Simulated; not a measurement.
A set of 12 reactions (substitution), with CCSD(T)/CBS values in kJ/mol:

```csv
reaction,ΔE
`C/[C]([GeH3])=C\F` + `[F][Cd][SH]` → `C[S][Cd][F]` + `F/C=[CH]/[GeH3]`,34.0
`COC(O)C=N` + H₂S → `COC(O)S` + `C=N`,50.6
`CC(C)[O][Ge][OH]` + `[OH][GaH][F]` → `CC(C)[O][GaH][F]` + `[OH][Ge][OH]`,1.3
`CNC(O)O` + `BS` → `BSC(O)O` + CH₃NH₂,21.5
`C[CH](C)[SnH2][CH](C)C` + `O[SiH](F)F` → `CC(C)O[SiH](F)F` + `C[CH](C)[SnH3]`,49.8
`C=C=C(C)F` + NH₃ → `C=C=C(N)F` + CH₄,19.9
`C=CC(C)CC` + `[OH][Sn]([OH])([Cl])[Cl]` → `C[O][Sn]([OH])([Cl])[Cl]` + `C=CC(C)C`,58.1
`CC(C)(F)S` + `O[SiH2]F` → `CO[SiH2]F` + `CC(F)S`,66.6
`B[SiH](C)CO` + H–F → `B[SiH](C)CF` + H₂O,-2.3
`CNC(C)=S` + `[OH][Ge][OH]` → `C[O][Ge][OH]` + `CC(N)=S`,22.3
`OC(O)F` + `O[SiH3]` → `OC(O)O[SiH3]` + H–F,-2.5
`B[SiH](C)CO` + CH₃SH → `CSCO` + `B[SiH2]C`,4.3
```

Computed with an electronic-structure code on PBE0-D4/def2-TZVP structures; ΔE is electronic, products minus reactants. CCSD(T)/CBS adds triple-zeta CCSD(T) − MP2 to the extrapolated MP2 energy (def2 sets, frozen cores). This one scheme is used for every species. Double bonds are as drawn, so ΔE can hold a change between cis and trans. DFT in def2-TZVPP. B3LYP here is the variant with VWN-RPA as its local correlation; programs differ in this. def2 core potentials past Kr. For Cd, Ga, Ge, Sn outer-core shells are correlated without core-valence functions, which leaves a few kJ/mol of doubt a bond. Scalar relativity is left out up to krypton. Each species was taken in one conformer, which may not be the lowest.

(1) Give the mean, mean absolute and largest difference (level minus CCSD(T)/CBS, kJ/mol) for: PBE-D4, ωB97M-V, B2PLYP, PBE, r2SCAN, PBE0, B3LYP, HF/def2-TZVPP, MP2/def2-TZVPP, SCS-MP2/def2-TZVPP, CCSD(T)/def2-TZVPP, HF/def2-QZVPP, SCS-MP2/def2-QZVPP, HF/CBS(def2). (Estimate.)

The largest T1 diagnostic in the set is 0.016, for `CC(N)=S` (customary mark 0.02).

CCSD(T)/CBS is a level of theory with its own doubt, and the functionals carry their triple-zeta basis error, so these figures describe this set and don't rank the functionals.

Answers

(1) The calculation gave: 
```csv
level,mean,mean absolute,largest
PBE-D4,-4.4,5.7,-12.0
ωB97M-V,-1.9,4.0,-14.4
B2PLYP,-3.5,5.2,-14.3
PBE,-5.2,7.5,-14.7
r2SCAN,-3.9,6.0,-18.0
PBE0,-3.3,5.3,-16.5
B3LYP,-6.2,9.0,-23.5
HF/def2-TZVPP,-5.7,11.9,-38.9
MP2/def2-TZVPP,2.0,2.8,6.8
SCS-MP2/def2-TZVPP,-0.3,1.8,4.4
CCSD(T)/def2-TZVPP,-0.1,2.2,-6.2
HF/def2-QZVPP,-5.8,11.8,-39.2
SCS-MP2/def2-QZVPP,-0.3,1.2,2.2
HF/CBS(def2),-5.9,11.8,-39.3
```

Wall-clock times of runs on species here (2 to 23 atoms): PBE-D4/def2-TZVPP single point (45 runs), 0.2 to 8 s each on 2 to 6 threads, plus one NVIDIA H100 GPU for 6 of the runs; wB97M-V/def2-TZVPP single point (45 runs), 0.55 to 20 s each on 2 to 6 threads, plus one NVIDIA H100 GPU for 6 of the runs; MP2/def2-QZVPP single point (36 runs), 3.4 to 46 s each on 2 to 6 threads, plus one NVIDIA H100 GPU for 6 of the runs; PBE0-D4/def2-TZVP vibrational analysis (28 runs), 0.8 s to 4.3 min each on 2 to 4 threads. They ran on various AMD EPYC, Arm Neoverse and Intel Xeon processors (where recorded). Some hosts and some GPUs were shared with other jobs. The program was a development build.
